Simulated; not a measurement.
System: C$_{2}$H$_{11}$N$_{2}$Si, net charge 1, singlet state. It need not be the lowest isomer of its formula. 
Coordinates optimised at B3LYP-D3(BJ)/def2-TZVP:
```
Si
N 1 1.6842
H 2 1.0083 1 123.56
H 2 1.0083 3 111.86 1 168.78
C 1 1.8443 2 114.04 3 13.23
H 5 1.0920 1 112.07 2 -167.99
H 5 1.0921 6 107.35 1 120.15
H 5 1.0924 6 108.23 7 115.63
C 1 1.8443 2 114.04 3 154.25
H 9 1.0920 1 112.07 2 167.99
H 9 1.0921 10 107.35 1 -120.15
H 9 1.0924 10 108.23 11 -115.63
N 1 1.9505 2 104.08 3 -96.26
H 13 1.0208 1 110.88 2 59.13
H 13 1.0208 14 106.63 1 120.80
H 13 1.0209 14 107.32 15 114.75
```
Charge +1, spin multiplicity 1.

Total electronic energies in hartree. Cores are frozen in the correlated levels unless marked. No spin-orbit coupling. No relativistic terms. Basis-set limits of correlation are two-point, X^-3; Hartree-Fock from the larger set.

```csv
level,program,energy (Eh)
SVWN5/def2-TZVPD,unnamed code,-478.93779
r2SCAN-D4/def2-TZVPD,unnamed code + dftd4,-481.64721
PBE0/def2-TZVPD,unnamed code,-481.43249
BHLYP-D4/def2-TZVPD,unnamed code + dftd4,-481.67968
BHLYP/def2-TZVPD,unnamed code,-481.66656
CAM-B3LYP/def2-TZVPD,unnamed code,-481.69052
B2GP-PLYP-D4/def2-TZVPD,unnamed code + dftd4,-481.41380
B2GP-PLYP/def2-TZVPD,unnamed code,-481.40907
B2PLYP-D3(BJ)/def2-TZVPD,unnamed code + dftd3,-481.49726
MP2/cc-pVTZ,unnamed code,-480.85894
RI-MP2/cc-pV(T+d)Z,unnamed code,-480.86386
CCSD/6-31G,unnamed code,-480.22708
CCSD(T)/cc-pV(T+d)Z,unnamed code,-480.95359
CCSD(T)/cc-pVTZ,unnamed code,-480.94840
"CCSD(T)/CBS(cc-pV(T+d)Z,cc-pV(Q+d)Z)",unnamed code,-481.0642
```

Totals of different functionals don't rank their quality; only differences between species are comparable.
